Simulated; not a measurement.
Reactions of C4H12InNS (`C[CH2][In]([SH])[N](C)C`).

Isolated molecules relaxed with PBE0-D4/def2-TZVP; ΔE leaves out vibrations. CBS: MP2 limit from def2 TZ/QZ plus the TZ coupled-cluster correction, frozen cores. This one scheme is used for every species, atoms too. DFT in def2-TZVPP. Open shells (•) are unrestricted, without spin–orbit coupling. Spin–orbit coupling would lower the free atoms: a little for C, S; strongly for In. Elements past krypton have def2 core potentials. Bonds to In, Sn are less sure, by a few kJ/mol each and by 10 to 20 or more in all where they break to atoms, as the def2 sets lack core-valence functions. Each species was taken in one conformer, which may not be the lowest.

```
                                                                       reaction  CCSD/CBS(def2) (kJ/mol)  r2SCAN-D4 (kJ/mol)  ωB97M-V (kJ/mol)
              `C[CH2][In]([SH])[N](C)C` + H–F → `C[N](C)[In]([F])[SH]` + ethane                      -85                 -95               -90
             `C[CH2][In]([SH])[N](C)C` + HCl → `C[N](C)[In]([SH])[Cl]` + ethane                     -147                -151              -148
                   `C[CH2][In]([SH])[N](C)C` + H₂ → `C[N](C)[InH][SH]` + ethane                      -50                 -51               -53
       `C[CH2][In]([SH])[N](C)C` + H₂O → `C[CH2][In]([OH])[SH]` + dimethylamine                      -24                 -32               -29
  `C[CH2][In]([SH])[N](C)C` + `[OH][SnH3]` → `CC[O][SnH3]` + `C[N](C)[InH][SH]`                       56                  49                50
      `C[CH2][In]([SH])[N](C)C` + NH₃ → `C[CH2][In]([NH2])[SH]` + dimethylamine                       -3                  -3                -5
               `C[CH2][In]([SH])[N](C)C` + `NCF` → `CCNCF` + `C[N](C)[InH][SH]`                       40                  34                33
        `C[CH2][In]([SH])[N](C)C` + H–F → `C[CH2][In]([F])[SH]` + dimethylamine                      -61                 -74               -71
                       `C[CH2][In]([SH])[N](C)C` → 4 C• + 12 H• + In• + N• + S•                     6696                6782              6800
`C[CH2][In]([SH])[N](C)C` + dimethylamine → `C[N](C)[In]([SH])[N](C)C` + ethane                      -23                 -19               -18
```

Question: Give the CCSD(T)/CBS values in the same order. (An estimate is asked.)

Answer: Computed: -80, -143, -43, -20, 59, 1, 42, -55, 6794, -24 kJ/mol.

Largest T1 diagnostic: 0.015, for `C[N](C)[InH][SH]`.

Wall times of runs on species here (2 to 21 atoms): r2SCAN-D4/def2-TZVPP single point (19 runs), 0.2 to 18 s each on 2 to 4 threads, plus one NVIDIA H100 GPU for 7 of the runs; B97M-V/def2-TZVPP single point (14 runs), 0.15 to 19 s each on 2 to 4 threads, plus one NVIDIA H100 GPU for 2 of the runs; CCSD(T)/def2-TZVPP single point (19 runs), 0.1 s to 9.9 min each on 2 to 4 threads, plus one NVIDIA H100 GPU for 7 of the runs; PBE0-D4/def2-TZVP relaxation (19 runs), 0.15 s to 4.1 min each on 2 to 4 threads, plus one NVIDIA H100 GPU for 7 of the runs. They ran on various AMD EPYC and Arm Neoverse processors (where recorded). Some hosts and some GPUs were shared, so the times are rough. The program was a development build.
